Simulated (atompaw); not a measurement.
**Pseudopotential generation for selenium: PAW (atompaw), LDA (PW92), scalar-relativistic.**

Se (Z = 34), PAW, made with atompaw 4.2.0.5 (LDA (PW92), scalar-relativistic). Core [Ne], reference 3s2 3p6 3d10 4s2 4p4. Waves: 3s (bound): rc 0.90 bohr; 4s (bound): rc 1.05 bohr; 3p (bound): rc 1.00 bohr; 4p (bound): rc 0.90 bohr; 3d (bound): rc 1.15 bohr; 3d channel at -2.25 Ry: rc 1.15 bohr. Local part: ultrasoft scheme with l = 3 at 0 Ry, radius 1.05 bohr. Core correction: smooth core density matched at 0.70 bohr. Augmentation charge: sinc compensation charge, radius 1.15 bohr; PAW radius 1.15 bohr; waves and projectors: custom rrkj gramschmidtortho.

All-electron outer shells of the reference configuration (LDA (PW92), scalar-relativistic, ld1.x):

```
shell  level (eV)  outermost node (bohr)  outermost maximum (bohr)
   2s    -1604.71                   0.06                      0.17
   2p    -1412.92                      –                      0.13
   3s     -212.67                   0.24                      0.50
   3p     -152.70                   0.21                      0.50
   3d      -53.39                      –                      0.45
   4s      -17.48                   0.70                      1.51
   4p       -6.66                   0.74                      1.80
```

**Question.** Does the generator finish with these settings?

**Answer.** No. atompaw 4.2.0.5 stopped with "atompaw: The overlap operator has at least one negative eigenvalue!": the overlap operator built from these waves and projectors is not positive definite.

Time and hardware: the atompaw run behind this lasted 7.2 s of wall time on one thread (processor not recorded).
